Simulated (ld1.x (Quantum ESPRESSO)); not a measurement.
## Transferability test, TM potential for Np (Z = 93)

ld1.x (Quantum ESPRESSO) 7.5 input, shortened:

```
&input
   title='Np', zed=93., rel=2, dft='PZ', iswitch=3,
   config='[Rn] 5f4 6d1 7s0 7p0', rel_dist='average'
 /
 &inputp
   pseudotype=2, tm=.true., lloc=2,
   nlcc=.true., new_core_ps=.true.
 /
4
6S  1  0   2.00   0.00  2.50  2.50  0.0
6P  2  1   6.00   0.00  1.70  1.70  0.0
5F  4  3   4.00   0.00  1.20  1.20  0.0
6D  3  2   1.00   0.00  3.00  3.00  0.0
 &test
   configts(1)='5f4 6s2 6p6 6d1 7s0 7p0'
 /
```

Open shells are filled in proportion to 2j + 1 (rel_dist='average').

Energies are relative to the spin-unpolarised reference configuration 5f4 6s2 6p6 6d1 7s0 7p0; without spin polarisation the order of configurations can differ from experiment. The d channel is local and has no spin–orbit splitting in the pseudo-atom.

```json
{"valence configuration": "5f4 6s2 6p6 6d1 7s2 7p0", "charge": "0", "ΔE all-electron (eV)": "-19.608", "error AE − PS (meV)": "+2171"}
{"valence configuration": "5f4 6s2 6p6 6d1 7s1 7p0", "charge": "+1", "ΔE all-electron (eV)": "-12.555", "error AE − PS (meV)": "+1392"}
{"valence configuration": "5f4 6s2 6p6 6d0 7s0 7p0", "charge": "+3", "ΔE all-electron (eV)": "18.556", "error AE − PS (meV)": "+7.8"}
{"valence configuration": "5f4 6s2 6p6 6d2 7s1 7p0", "charge": "0", "ΔE all-electron (eV)": "-17.488", "error AE − PS (meV)": "+1046"}
{"valence configuration": "5f4 6s2 6p6 6d2 7s0 7p0", "charge": "+1", "ΔE all-electron (eV)": "-10.860", "error AE − PS (meV)": "-16"}
{"valence configuration": "5f4 6s1 6p6 6d1 7s2 7p0", "charge": "+1", "ΔE all-electron (eV)": "35.415", "error AE − PS (meV)": "+3660"}
{"valence configuration": "5f4 6s2 6p6 6d0 7s2 7p1", "charge": "0", "ΔE all-electron (eV)": "-18.036", "error AE − PS (meV)": "+2586"}
```

These tests converged, but a pseudo level misses the all-electron one widely, so the file describes the atom poorly there or has found another state: 5f4 6s2 6p6 6d1 7s2 7p0: 5f by 1.3 eV (a node warning on the way); 5f4 6s2 6p6 6d0 7s0 7p0: empty 7s by 2.4 eV; 5f4 6s2 6p6 6d0 7s2 7p1: 5f by 1.5 eV.

The potential misses its own reference levels by up to 0.4 eV.

The run behind this needed 2.8 s on one thread (processor not recorded).
